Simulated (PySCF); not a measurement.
[La(CN)4]− at several levels of theory

Computed with PySCF 2.14.0 (density fitting, no spin-orbit coupling) at the geometry relaxed with PBE0:

```xyz
9
[La(CN)4]− (singlet)
La    0.0000    0.0000    0.0000
C     1.4736    1.4736    1.4736
N     2.1477    2.1477    2.1477
C    -1.4736   -1.4736    1.4736
N    -2.1477   -2.1477    2.1477
C     1.4736   -1.4736   -1.4736
N     2.1477   -2.1477   -2.1477
C    -1.4736    1.4736   -1.4736
N    -2.1477    2.1477   -2.1477
```

| level | basis | state | HOMO (eV) | gap (eV) | charge on La1 (e) | population of f-type functions on La1 (polarisation alone where 4f lies in the core) | dipole about the centre of mass (D) | largest force component (eV/Å) |
| --- | --- | --- | --- | --- | --- | --- | --- | --- |
| PBE0 | La lcecp-1-SVP with ECP46, C def2-SVP, N def2-SVP | singlet | -5.90 | 6.83 | 1.35 | 0.04 | 0.00 | 0.00 |
| PBE | the same | singlet | -4.18 | 4.44 | 1.09 | 0.04 | 0.00 | 0.90 |
| PBE0 | La lcecp-1-TZVP with ECP46, C def2-TZVP, N def2-TZVP | singlet | -6.10 | 6.82 | 1.69 | 0.06 | 0.00 | 0.53 |

In the lcecp rows the 4f levels are missing from HOMO and gap, and the state counts the valence alone.

Charges are Mulliken's, which hang on the basis. The relaxation used the grid (50, 194), these runs (75, 302) or, all-electron (x2c bases, spin-free X2C Hamiltonian), (99, 590).

Question: What does TPSSh with La lcecp-1-SVP with ECP46, C def2-SVP, N def2-SVP give here?

Answer: state singlet, HOMO (eV) -5.01, gap (eV) 5.67, charge on La1 (e) 1.37, population of f-type functions on La1 (polarisation alone where 4f lies in the core) 0.04, dipole about the centre of mass (D) 0.00, largest force component (eV/Å) 0.38. Time: 25 s on 4 threads of Intel(R) Xeon(R) Processor @ 2.50GHz (Skylake/Cascade Lake), with other jobs on the host, from an already converged density.

In the first row's basis the gap widens with exact exchange: 4.4 eV for PBE (none); 5.7 to 6.8 eV for TPSSh, PBE0 (a fixed share).
